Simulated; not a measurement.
Born–Oppenheimer molecular dynamics of AlH₉N₂O (13 atoms, charge 0, multiplicity 1). It starts at the highest image of a converged band. Of that band: The top lies less than 8 meV above the higher end, about what the thresholds resolve: that end is a shoulder or a very shallow well. A vibrational analysis at the climbing image gives one clearly imaginary mode, 402i cm⁻¹: a first-order saddle point.

Computed with RKS PBE0-D4/def2-SVP.

```
ensemble                      : NVE (velocity Verlet)
time step                     : 0.5 fs
steps asked                   : 200
starting velocities drawn for : 100 K
seed                          : 4039
```

Frames 5 fs apart, positions in Å, forces in eV/Å.

Velocities at 0 fs (Å/ps):

```
Al -1.32 -1.83 -0.58
N -1.66 2.57 -0.20
H -13.70 2.27 -5.23
H -4.48 0.90 12.52
H 0.23 9.21 -5.19
O 2.93 1.07 0.43
H 4.53 -4.80 1.49
N 1.05 -2.73 1.79
H 14.89 14.12 9.48
H 10.70 2.81 -5.64
H -2.80 -7.06 -16.77
H -5.58 -4.38 0.88
H -6.56 21.12 -5.05
```

```xyz
13
Properties=species:S:1:pos:R:3:forces:R:3 time_fs=0 energy_less_start_eV=0.000 T=100
Al -1.526 -0.362 -0.728 0.00 0.00 0.00
N 0.370 -1.090 -0.598 -0.01 0.00 -0.01
H -1.719 -0.126 -2.304 0.00 0.00 0.00
H -2.399 -1.499 -0.005 0.00 0.00 0.00
H 0.560 1.214 0.961 0.01 0.00 0.00
O -1.156 1.068 0.235 0.00 0.00 0.00
H 0.896 -0.436 0.019 0.00 0.00 0.01
N 1.538 1.070 1.234 -0.02 -0.01 -0.02
H 0.844 -1.126 -1.500 0.00 0.00 0.00
H 0.415 -2.023 -0.188 0.00 0.00 0.00
H -1.802 1.748 0.436 0.00 0.00 0.00
H 2.247 1.220 0.532 0.00 0.00 0.02
H 1.732 0.342 1.905 0.01 0.01 -0.01
13
Properties=species:S:1:pos:R:3:forces:R:3 time_fs=5 energy_less_start_eV=0.047 T=67
Al -1.533 -0.371 -0.731 -0.07 0.16 0.14
N 0.363 -1.077 -0.599 0.67 -0.08 -0.03
H -1.784 -0.118 -2.316 0.07 -0.07 0.24
H -2.414 -1.488 0.049 0.14 0.10 -0.16
H 0.577 1.252 0.951 -0.24 -0.09 0.14
O -1.141 1.071 0.237 -0.40 0.06 -0.19
H 0.906 -0.451 0.039 -0.30 0.13 0.15
N 1.538 1.062 1.236 0.26 -0.42 0.26
H 0.910 -1.061 -1.465 -0.28 -0.10 -0.08
H 0.463 -2.019 -0.214 -0.15 0.02 -0.07
H -1.833 1.734 0.360 0.29 -0.17 0.01
H 2.244 1.201 0.528 0.14 -0.05 0.16
H 1.723 0.363 1.962 -0.14 0.52 -0.58
13
Properties=species:S:1:pos:R:3:forces:R:3 time_fs=10 energy_less_start_eV=0.053 T=63
Al -1.540 -0.379 -0.732 0.20 0.36 0.44
N 0.366 -1.064 -0.600 0.34 -0.02 0.14
H -1.833 -0.126 -2.283 0.05 -0.03 -0.07
H -2.402 -1.461 0.071 0.00 -0.12 -0.05
H 0.567 1.270 0.973 0.28 -0.07 0.07
O -1.129 1.074 0.235 0.01 -0.53 -0.39
H 0.855 -0.439 0.087 -0.13 0.05 -0.05
N 1.540 1.054 1.237 -0.62 0.64 -1.02
H 0.922 -1.015 -1.453 -0.09 0.04 -0.17
H 0.478 -2.016 -0.253 -0.15 -0.09 0.03
H -1.830 1.717 0.295 -0.19 0.40 0.14
H 2.269 1.175 0.555 0.09 0.08 0.01
H 1.705 0.420 1.972 0.23 -0.72 0.91
13
Properties=species:S:1:pos:R:3:forces:R:3 time_fs=15 energy_less_start_eV=0.077 T=46
Al -1.546 -0.383 -0.730 0.32 0.36 0.50
N 0.375 -1.053 -0.600 -0.34 -0.17 -0.11
H -1.871 -0.140 -2.264 0.04 0.01 -0.22
H -2.390 -1.460 0.082 -0.07 -0.20 0.03
H 0.577 1.280 1.001 -0.29 0.21 -0.27
O -1.121 1.071 0.227 -0.62 0.09 -0.33
H 0.779 -0.414 0.126 0.33 -0.05 -0.14
N 1.537 1.047 1.232 0.65 -1.30 1.21
H 0.907 -0.962 -1.468 0.00 0.07 0.16
H 0.460 -2.022 -0.287 0.01 0.13 0.02
H -1.820 1.742 0.258 0.40 -0.18 0.10
H 2.309 1.164 0.591 -0.25 0.14 0.08
H 1.708 0.434 2.053 -0.19 0.90 -1.05
13
Properties=species:S:1:pos:R:3:forces:R:3 time_fs=20 energy_less_start_eV=0.043 T=70
Al -1.549 -0.385 -0.723 0.10 0.05 0.20
N 0.379 -1.043 -0.600 -0.64 0.35 0.02
H -1.897 -0.153 -2.286 0.12 -0.03 0.16
H -2.388 -1.499 0.094 0.10 0.06 -0.11
H 0.578 1.321 0.988 0.44 -0.03 0.07
O -1.118 1.068 0.215 -0.11 -0.16 -0.22
H 0.772 -0.402 0.134 0.33 -0.18 -0.06
N 1.537 1.028 1.234 -1.01 0.28 -1.42
H 0.896 -0.896 -1.463 0.14 -0.11 -0.05
H 0.446 -2.015 -0.314 0.18 -0.10 0.04
H -1.764 1.771 0.247 -0.11 0.23 0.08
H 2.315 1.191 0.629 0.20 0.29 -0.14
H 1.701 0.531 2.058 0.26 -0.65 1.43
13
Properties=species:S:1:pos:R:3:forces:R:3 time_fs=25 energy_less_start_eV=-0.061 T=144
Al -1.550 -0.386 -0.715 0.11 -0.08 0.08
N 0.373 -1.029 -0.601 0.05 0.08 -0.02
H -1.898 -0.171 -2.280 0.09 -0.01 0.14
H -2.367 -1.530 0.084 0.07 0.10 -0.06
H 0.619 1.375 0.979 -0.34 0.14 0.17
O -1.119 1.064 0.199 -0.19 0.34 0.01
H 0.837 -0.426 0.131 -0.03 -0.05 0.07
N 1.530 1.002 1.227 0.83 -1.34 0.28
H 0.905 -0.857 -1.457 -0.10 -0.23 0.02
H 0.470 -2.013 -0.338 0.08 0.15 -0.11
H -1.707 1.821 0.253 -0.03 -0.07 -0.01
H 2.334 1.280 0.667 -0.30 0.14 0.55
H 1.710 0.612 2.171 -0.25 0.83 -1.12
13
Properties=species:S:1:pos:R:3:forces:R:3 time_fs=30 energy_less_start_eV=-0.245 T=273
Al -1.551 -0.387 -0.705 0.32 -0.02 0.13
N 0.367 -1.013 -0.601 0.61 -0.11 0.13
H -1.878 -0.191 -2.249 -0.01 0.04 -0.22
H -2.332 -1.543 0.062 -0.12 -0.08 0.14
H 0.635 1.436 1.013 0.23 -0.22 0.11
O -1.123 1.065 0.184 -0.21 0.72 0.24
H 0.895 -0.462 0.136 -0.31 0.14 -0.07
N 1.527 0.960 1.215 -0.30 -0.56 -0.85
H 0.900 -0.863 -1.458 -0.08 0.08 -0.17
H 0.511 -1.996 -0.378 -0.16 -0.17 0.06
H -1.660 1.860 0.257 -0.03 -0.28 -0.09
H 2.322 1.417 0.792 0.09 0.34 0.02
H 1.691 0.820 2.194 -0.02 0.12 0.58
13
Properties=species:S:1:pos:R:3:forces:R:3 time_fs=35 energy_less_start_eV=-0.133 T=194
Al -1.549 -0.389 -0.695 0.23 -0.09 -0.04
N 0.371 -1.000 -0.601 0.41 -0.71 -0.37
H -1.859 -0.202 -2.258 -0.01 0.01 -0.05
H -2.321 -1.569 0.067 -0.07 0.05 0.09
H 0.667 1.461 1.062 -0.24 -0.40 -0.48
O -1.128 1.074 0.172 0.13 0.12 0.24
H 0.893 -0.465 0.132 -0.02 0.21 0.02
N 1.528 0.911 1.197 1.13 1.74 1.66
H 0.870 -0.855 -1.484 -0.10 0.21 0.09
H 0.516 -1.996 -0.408 -0.20 0.12 0.13
H -1.642 1.869 0.243 -0.43 0.29 -0.06
H 2.280 1.591 0.939 -0.55 -0.71 -0.44
H 1.650 1.039 2.234 -0.29 -0.84 -0.79
13
Properties=species:S:1:pos:R:3:forces:R:3 time_fs=40 energy_less_start_eV=-0.091 T=164
Al -1.545 -0.392 -0.685 0.11 -0.22 -0.24
N 0.382 -0.996 -0.605 -0.24 0.06 -0.10
H -1.841 -0.210 -2.277 0.01 -0.03 0.24
H -2.326 -1.581 0.093 0.05 0.24 -0.03
H 0.650 1.386 1.003 -0.24 -0.73 -0.51
O -1.134 1.089 0.164 -0.34 0.79 0.28
H 0.880 -0.429 0.125 0.09 -0.18 -0.08
N 1.541 0.887 1.199 -0.55 1.66 0.58
H 0.825 -0.805 -1.502 0.13 -0.04 -0.02
H 0.482 -1.988 -0.410 0.13 -0.11 0.07
H -1.684 1.881 0.211 0.10 -0.43 -0.09
H 2.171 1.653 0.971 0.73 -0.08 -0.83
H 1.551 1.092 2.197 0.02 -0.92 0.73
13
Properties=species:S:1:pos:R:3:forces:R:3 time_fs=45 energy_less_start_eV=-0.241 T=269
Al -1.540 -0.396 -0.676 0.23 0.03 -0.06
N 0.389 -0.993 -0.611 -0.44 0.04 -0.10
H -1.822 -0.225 -2.249 -0.05 -0.01 -0.01
H -2.325 -1.546 0.117 -0.03 0.05 0.07
H 0.596 1.154 0.847 0.50 0.06 0.54
O -1.143 1.111 0.159 0.02 -0.11 0.05
H 0.892 -0.425 0.108 0.29 -0.22 0.09
N 1.549 0.891 1.213 -0.85 0.56 -0.41
H 0.804 -0.768 -1.516 0.14 -0.32 0.05
H 0.475 -1.988 -0.400 0.25 0.10 -0.16
H -1.742 1.854 0.163 -0.14 0.20 0.03
H 2.162 1.644 0.855 -0.20 -0.50 0.59
H 1.464 0.949 2.241 0.30 0.12 -0.67
13
Properties=species:S:1:pos:R:3:forces:R:3 time_fs=50 energy_less_start_eV=-0.029 T=120
Al -1.533 -0.400 -0.669 0.22 0.48 0.23
N 0.390 -0.989 -0.619 0.22 -0.22 0.11
H -1.816 -0.242 -2.224 -0.08 -0.03 -0.25
H -2.330 -1.498 0.156 -0.08 -0.14 0.12
H 0.619 0.952 0.792 -0.48 1.14 0.30
O -1.153 1.134 0.155 -0.23 -0.35 -0.19
H 0.961 -0.475 0.100 0.03 -0.11 -0.17
N 1.541 0.902 1.218 -0.64 -1.86 -0.42
H 0.816 -0.795 -1.525 0.07 -0.08 -0.02
H 0.520 -1.980 -0.422 -0.02 -0.12 -0.12
H -1.805 1.838 0.123 0.12 0.05 0.09
H 2.164 1.575 0.829 0.47 0.73 0.30
H 1.437 0.808 2.221 0.41 0.52 0.02
13
Properties=species:S:1:pos:R:3:forces:R:3 time_fs=55 energy_less_start_eV=-0.118 T=183
Al -1.524 -0.400 -0.659 -0.05 0.41 0.14
N 0.394 -0.990 -0.626 0.87 -0.93 -0.24
H -1.825 -0.267 -2.244 0.01 -0.08 0.12
H -2.348 -1.475 0.217 0.12 0.04 -0.10
H 0.567 0.995 0.820 0.48 1.01 0.57
O -1.166 1.152 0.149 -0.32 -0.28 -0.26
H 1.039 -0.537 0.068 -0.21 0.41 0.09
N 1.527 0.888 1.213 -0.09 -0.71 -1.13
H 0.840 -0.841 -1.536 -0.15 0.23 -0.02
H 0.557 -1.990 -0.470 -0.36 -0.03 0.05
H -1.844 1.836 0.103 0.28 -0.08 0.11
H 2.201 1.597 0.905 -0.62 -0.20 0.30
H 1.494 0.784 2.213 0.04 0.22 0.36
```

Of the whole run (100 fs, mean temperature of the second half 195 K): The conserved energy stayed within 0.092 meV per atom of its start (net change 0.031 meV per atom), so the integration is sound. The kinetic energy rose, since the run started high on the potential surface and went downhill. It ends in pieces (AlH6NO + H3N), so much of that is their flight and rotation, not heat. A run of 0.1 ps of so small a system gives no equilibrium averages. The orbitals stay closed-shell, which can raise the energy where a bond breaks towards radicals; this wasn't checked here.

The run took 4.5 min on 2 threads of Intel(R) Xeon(R) 6975P-C (Granite Rapids) (shared host), peak memory 0.24 GiB.
